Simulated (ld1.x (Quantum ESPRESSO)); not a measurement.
How hard is this technetium TM semilocal potential?

- Element: technetium (Tc)
- Generator: ld1.x (Quantum ESPRESSO) 7.5
- Type: norm-conserving Troullier–Martins (semilocal form)
- Functional: PBE
- Relativity: scalar-relativistic
- Frozen core: [Ar] 3d10
- Valence charge: 15
- Reference configuration: 4s2 4p6 4d5 5s0.5 5p0 (charge +1.5)
- Partial waves: 4s (bound): rc 1.15 bohr; 4p (bound): rc 2.00 bohr; 4d (bound): rc 1.65 bohr
- Local potential: the d channel
- Core correction: none

Occupied shells without a wave of their own: 5s. They enter only through the test configuration that unscreens the potential.

The pseudo-atom Hamiltonian at the reference potential is diagonalised in spherical Bessel functions j_l(qr) that vanish at 20 bohr, with q² up to the cutoff. All-electron valence levels (Ry): 4s -6.2586, 5s -1.0899, 4p -4.1992, 5p -0.7285, 4d -1.3369.

**Question.** How do the lowest levels (Ry) of each channel move with the cutoff, and are there ghosts?

**Answer.**

| cutoff (Ry) | s #1 | s #2 | s #3 | p #1 | p #2 | p #3 | d #1 | d #2 | Σ f·Δε (mRy) |
| --- | --- | --- | --- | --- | --- | --- | --- | --- | --- |
| 8 | -5.3657 | -0.9816 | -0.3469 | -3.3466 | -0.6172 | -0.2392 | -0.7581 | -0.2579 | 9854.1 |
| 12 | -5.4200 | -0.9847 | -0.3478 | -3.8858 | -0.6842 | -0.2584 | -0.9420 | -0.2869 | 5589.2 |
| 21 | -5.8446 | -1.0311 | -0.3594 | -4.1794 | -0.7391 | -0.2746 | -1.2075 | -0.3181 | 1628.3 |
| 30 | -6.1034 | -1.0703 | -0.3695 | -4.1986 | -0.7474 | -0.2772 | -1.2982 | -0.3273 | 521.8 |
| 45 | -6.2188 | -1.0944 | -0.3759 | -4.1989 | -0.7477 | -0.2773 | -1.3347 | -0.3310 | 94.4 |
| 55 | -6.2205 | -1.0953 | -0.3761 | -4.1991 | -0.7478 | -0.2773 | -1.3367 | -0.3312 | 79.7 |
| 70 | -6.2326 | -1.0961 | -0.3763 | -4.1991 | -0.7478 | -0.2773 | -1.3368 | -0.3312 | 54.3 |
| 100 | -6.2550 | -1.0990 | -0.3770 | -4.1991 | -0.7478 | -0.2773 | -1.3369 | -0.3312 | 7.7 |
| 120 | -6.2571 | -1.0995 | -0.3772 | -4.1991 | -0.7478 | -0.2773 | -1.3369 | -0.3312 | 3.1 |
| 180 | -6.2583 | -1.0996 | -0.3772 | -4.1991 | -0.7478 | -0.2773 | -1.3369 | -0.3312 | 0.7 |
| 230 | -6.2586 | -1.0997 | -0.3772 | -4.1991 | -0.7478 | -0.2773 | -1.3369 | -0.3312 | 0.1 |
| 400 | -6.2587 | -1.0997 | -0.3772 | -4.1991 | -0.7478 | -0.2773 | -1.3369 | -0.3312 | 0.0 |

Result: no extra level below or beside the all-electron valence levels (s, p, d tested); the semilocal form is local in each channel, so this says nothing of the separable form that plane-wave codes build from it; 10 mRy is reached at 100 Ry and 1 mRy at 180 Ry.

Time and hardware: the calculation behind this took 3 s (wall time) on one thread (processor not recorded).
